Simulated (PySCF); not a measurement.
A survey of ¹⁹F NMR shifts

Level of theory: NMR shieldings at PBE0/pcSseg-1/GIAO, GFN2-xTB geometry, in PySCF (one computed conformer, in vacuum, no relativistic terms, equivalent nuclei averaged).

Shieldings were converted by a linear fit to measured shifts: ¹⁹F: δ = 146.13 − 0.903σ +14.6 on sp3 carbon (rms 6.0 ppm, 223 shifts, 7.0 ppm with the 5 outliers that the fit left out vs CFCl3, solution or neat liquid). Occasional misses reach two or three times the rms, and more in compound classes unlike the fitted ones.

(1) Give the ¹⁹F shifts of `F/C=C(/F)[C@H]([SiH3])C(Cl)(Cl)Cl`, `C[C@@H]1C[C@H](Cl)/C1=C/F`, `C=CCC(F)(F)C(F)(F)F`, `C#C[C@@H]1[SiH2]N[SiH2][C@@H]1F`, `N#C[C@@H]1C[SiH2][SiH2][C@H]1F`, `O=COC1(C(F)(F)F)CC1`, `N#C[C@@H]1C[SiH2][SiH2][C@@H]1F`.

(2) Order these by ¹⁹F shift, lowest first.
A. N#C[C@@H]1C[SiH2][SiH2][C@H]1F
B. C=C(C#N)c1nsc(F)n1
C. Fc1cccc2c1C=C[SiH2]2
D. N#C/C([SiH3])=C(/[SiH3])CF
E. C[C@@H]1[SiH2][C@H](F)[Si@@H]1C#N
F. C=COC(=O)CC(F)(F)F

Answers

(1) 
```
                                                               compound                            environment  δ (ppm)
[F:1]/[CH:2]=[C:3](/[F:4])[C@H:5]([SiH3:6])[C:7]([Cl:8])([Cl:9])[Cl:10]                   F4: vinylic fluorine   -163.1
[F:1]/[CH:2]=[C:3](/[F:4])[C@H:5]([SiH3:6])[C:7]([Cl:8])([Cl:9])[Cl:10]                   F1: vinylic fluorine   -169.4
                                              C[C@@H]1C[C@H](Cl)/C1=C/F                       vinylic fluorine   -129.7
      [CH2:1]=[CH:2][CH2:3][C:4]([F:5])([F:6])[C:7]([F:8])([F:9])[F:10]  F8/9/10: fluorine of a CF3 group (×3)    -85.0
      [CH2:1]=[CH:2][CH2:3][C:4]([F:5])([F:6])[C:7]([F:8])([F:9])[F:10]     F5/6: fluorine of a CF2 group (×2)   -119.3
                                        C#C[C@@H]1[SiH2]N[SiH2][C@@H]1F              fluorine on an sp3 carbon   -215.5
                                         N#C[C@@H]1C[SiH2][SiH2][C@H]1F              fluorine on an sp3 carbon   -201.7
                                                    O=COC1(C(F)(F)F)CC1           fluorine of a CF3 group (×3)    -74.1
                                        N#C[C@@H]1C[SiH2][SiH2][C@@H]1F              fluorine on an sp3 carbon   -212.6
```

(2) E (-242.3 ppm, fluorine on an sp3 carbon), D (-222.0 ppm, fluorine on an sp3 carbon), A (-201.7 ppm, fluorine on an sp3 carbon), C (-122.1 ppm, aryl fluorine), B (-72.0 ppm, aryl fluorine), F (-62.7 ppm, fluorine of a CF3 group).

Time and hardware: 13 timed runs behind this (PBE0/pcSseg-1 NMR shielding; inputs of 12 to 17 atoms) needed 19 to 65 s of wall time each (median 41 s), on one thread of various AMD EPYC, Arm Neoverse and Intel Xeon processors (where recorded). Some hosts were shared with other jobs, which can slow a run.
